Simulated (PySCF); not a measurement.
B(F)(Me)2(NH3) (C2H9BFN), SMILES CB(C)F.N (of its parts, which are bonded in the computed structure), neutral, multiplicity 1. Atoms are numbered in the order given.

```xyz
14

B      0.0988    -0.1444     0.0000
F      1.4789     0.1535     0.0000
C     -0.4004    -0.8215     1.3736
H     -1.4981    -0.9342     1.4381
H      0.0230    -1.8371     1.4578
H     -0.0660    -0.2676     2.2709
C     -0.4004    -0.8215    -1.3736
H      0.0230    -1.8371    -1.4578
H     -1.4981    -0.9342    -1.4381
H     -0.0660    -0.2676    -2.2709
N     -0.5543     1.4269     0.0000
H     -1.5761     1.4226     0.0000
H     -0.2303     1.9324     0.8283
H     -0.2303     1.9324    -0.8283
```
Charge 0, spin multiplicity 1.

The structure is a stationary point at B3LYP-D3(BJ)/def2-SVP. The structure was generated by enumeration; whether it is a known compound was not checked.

Two levels are set side by side: PBE/pcSseg-1 (PySCF) and PBE0/pcSseg-1 (PySCF). GIAO shifts against BF3 (¹¹B), CFCl3 (¹⁹F), NH3 (¹⁵N), TMS (¹H), TMS (¹³C) at the same level; non-relativistic, no solvent, atoms listed together averaged. Differences are taken from unrounded values.

```
quantity                  PBE0     PBE  PBE minus PBE0
----------------------  ------  ------  --------------
δ(¹¹B) of B1 (ppm)        -7.1    -6.6             0.5
δ(¹⁹F) of F2 (ppm)      -196.0  -213.5           -17.5
δ(¹³C) of C3, C7 (ppm)     8.8     8.2            -0.5
δ(¹⁵N) of N11 (ppm)       66.8    72.6             5.8
```

Rough cost on one machine, each run with all the roots and properties that it gave: PBE0 against PBE within a factor of 2.
